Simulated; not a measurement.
Values are calculated unless marked as measured or tabulated.
Mc, configuration [Rn] 5f14 6d10 7s2 7p3 (a chosen configuration; the ground configuration is not known). Code: a radial shooting solver on a logarithmic mesh with Libxc functionals. Model: Dirac Kohn-Sham, BLYP, spin-unpolarised, spherical densities, point nucleus; open shells fill j = l - 1/2 first.

Normalised radial functions P(r) = r R(r) (large component), r in bohr:

```
   r/bohr * 6p3/2, o 6d3/2, + 7s1/2 (the largest magnitude, 1.11, reaches the edge; | marks zero, & curves that meet)
 0.002251                             & +
 0.002642                             & +
 0.003125                             o*+
 0.003668                             o*+
 0.004339                             o*+
 0.005091                             o*+
 0.006023                             o+*
 0.007068                             o+*
 0.008361                             &  *
 0.009811                             &  *
  0.01161                            +|o  *
  0.01362                            +|o   *
  0.01598                           + |o   *
  0.01891                          +  |o    *
  0.02219                          +  | o   *
  0.02625                          +  |  o  *
   0.0308                           + |  o *
  0.03644                            +|   &
  0.04276                             + *  o
  0.05058                            *| +   o
  0.05936                         *   |  +  o
  0.07021                      *      |   + o
   0.0824                     *       |   +o
  0.09747                      *      | &
   0.1144                         *  &|
   0.1353                         o+  |*
   0.1588                      o +    |      *
   0.1878                     o  +    |          *
   0.2204                      o    + |         *
   0.2607                          o  |  + *
    0.306                          *  |  o  +
    0.362                 *           |      + o
   0.4248             *               |   +       o
   0.4985                *          + |          o
   0.5897                     +    *  |    o
    0.692                   +      o  |         *
   0.8186                o   +        |                    *
   0.9606         o                 + |                          *
    1.136      o                      |     +                    *
    1.333      o                      |             +        *
    1.577         o                   |               *  +
    1.851             o               |         *         +
     2.19                  o          |    *            +
     2.57                      o      | *           +
     3.04                         o   |*        +
    3.567                           o *     +
     4.22                            o*  +
    4.952                             & +
    5.858                             &+
    6.874                             &
    8.132                             &
    9.543                             &
    11.29                             &
    13.25                             &
```

6p3/2: eigenvalue -71.885 eV, 4 radial nodes at r = 0.0469, 0.130, 0.288, 0.612 bohr, <r> = 1.14 bohr, 90 % of the charge inside 1.62 bohr. 6d3/2: eigenvalue -22.169 eV, 3 radial nodes at r = 0.111, 0.282, 0.654 bohr, <r> = 1.43 bohr, 90 % of the charge inside 2.11 bohr. 7s1/2: eigenvalue -16.906 eV, 6 radial nodes at r = 0.00927, 0.0419, 0.110, 0.238, 0.479, 1.01 bohr, <r> = 2.07 bohr, 90 % of the charge inside 3.00 bohr.

The run behind this took 0.32 s (wall time) on one thread (processor not recorded).
